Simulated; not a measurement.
Problem. Neutral darmstadtium: order these configurations by energy. Method: scalar-relativistic Kohn-Sham, BLYP, spin-polarised, spherical densities, finite nucleus; Fermi nuclear charge, rms radius of each element as measured or else 0.836 A^(1/3) + 0.57 fm; computed with a radial shooting solver on a logarithmic mesh with Libxc functionals. Open shells are filled with parallel spins first. [Rn] 5f14 6d10; [Rn] 5f14 6d7 7s2 7p1; [Rn] 5f14 6d8 7s1 7p1; [Rn] 5f14 6d8 7s2; [Rn] 5f14 6d9 7p1; [Rn] 5f14 6d9 7s1.

Solution. From the lowest, in eV above it: [Rn] 5f14 6d8 7s2 0.000; [Rn] 5f14 6d9 7s1 2.171; [Rn] 5f14 6d10 5.065; [Rn] 5f14 6d7 7s2 7p1 5.601; [Rn] 5f14 6d8 7s1 7p1 6.966; [Rn] 5f14 6d9 7p1 9.708.

Run times: 6 timed runs behind this needed 0.35 to 3.4 s of wall time each (median 0.36 s), on one thread (processor not recorded).
